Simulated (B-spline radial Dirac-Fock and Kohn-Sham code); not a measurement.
**Electron momentum distribution of Np: Compton profiles**

System: atomic neptunium, [Rn] 5f2 6d3 7s2 (an excited configuration).

The run's input, task.json:

```json
{"items": [{
  "Z": 93,
  "q": 0,
  "cfg": [[1, 0, 2], [2, 0, 2], [2, 1, 6], [3, 0, 2], [3, 1, 6], [3, 2, 10], [4, 0, 2], [4, 1, 6], [4, 2, 10], [4, 3, 14], [5, 0, 2], [5, 1, 6], [5, 2, 10], [5, 3, 2], [6, 0, 2], [6, 1, 6], [6, 2, 3], [7, 0, 2]],
  "A": 237,
  "rrms": 5.7436,
  "do": ["scatter"],
  "s": [0.0, 0.05, 0.1, 0.15, 0.2, 0.25, 0.3, 0.35, 0.4, 0.45, 0.5, 0.6, 0.7, 0.8, 0.9, 1.0, 1.1, 1.2, 1.4, 1.6, 1.8, 2.0, 2.5, 3.0, 3.5, 4.0, 5.0, 6.0],
  "pz": [0, 0.1, 0.14, 0.2, 0.29, 0.42, 0.6, 0.85, 1.2, 1.7, 2.5, 3.6, 5.1, 7.3, 10.0, 15.0, 21.0, 30.0, 43.0, 62.0, 89.0],
  "hv_scatter": [1000, 2000, 17479.3, 20000, 30000, 50000, 200000, 1000000]
}]}
```

Command: `python xray_run.py task.json out`

Model: the impulse approximation on Dirac-Fock orbitals of the configuration average with a finite nucleus. Program: an atomic code on a B-spline grid. pz is in atomic units of momentum; subshell profiles are per electron, for a selection of subshells; open shells are spread over both j values by their weights.

```csv
pz,J total,J 1s1/2,J 2p3/2,J 4f7/2,J 7s1/2
0,14.13,0.00730,0.0150,0.0469,1.69
0.1,13.71,0.00730,0.0150,0.0469,1.49
0.14,13.36,0.00730,0.0150,0.0469,1.32
0.2,12.74,0.00730,0.0150,0.0469,1.03
0.29,11.81,0.00730,0.0150,0.0469,0.615
0.42,10.80,0.00730,0.0150,0.0469,0.233
0.6,9.916,0.00730,0.0150,0.0469,0.0816
0.85,8.764,0.00730,0.0150,0.0469,0.0714
1.2,7.151,0.00730,0.0150,0.0469,0.0399
1.7,5.720,0.00730,0.0150,0.0469,0.00866
2.5,4.596,0.00729,0.0150,0.0468,0.00529
3.6,3.325,0.00728,0.0150,0.0465,0.00176
5.1,2.382,0.00725,0.0150,0.0443,0.000601
7.3,1.723,0.00720,0.0149,0.0361,0.000296
10,1.105,0.00711,0.0147,0.0227,7.31e-05
15,0.5462,0.00689,0.0137,0.00691,3.99e-05
21,0.2834,0.00652,0.0115,0.00143,7.31e-06
30,0.1268,0.00583,0.00757,0.000150,5.39e-06
43,0.05039,0.00471,0.00332,8.77e-06,1.01e-06
62,0.01839,0.00320,0.000880,< 1e-6,< 1e-6
89,0.006705,0.00173,0.000153,< 1e-6,< 1e-6
```

J(0) = 14.13. The 7s1/2 subshell gives the largest part, 24 %.

Mean momentum ⟨p⟩ by subshell (a.u.): 1s1/2 114, 2s1/2 40.4, 2p1/2 52.3, 2p3/2 41.9, 3s1/2 20.0, 3p1/2 23.8, 3p3/2 20.6, 3d3/2 24.8, 3d5/2 23.8, 4s1/2 10.7, 4p1/2 12.0, 4p3/2 10.7, 4d3/2 12.1, 4d5/2 11.7, 4f5/2 12.8, 4f7/2 12.6, 5s1/2 5.35, 5p1/2 5.76, 5p3/2 5.16, 5d3/2 5.25, 5d5/2 5.08, 5f5/2 4.07, 5f7/2 3.99, 6s1/2 2.35, 6p1/2 2.39, 6p3/2 2.06, 6d3/2 1.55, 6d5/2 1.46, 7s1/2 0.677.

Values without a named source are computed, but for edge energies of neutral atoms, which are taken from tables.
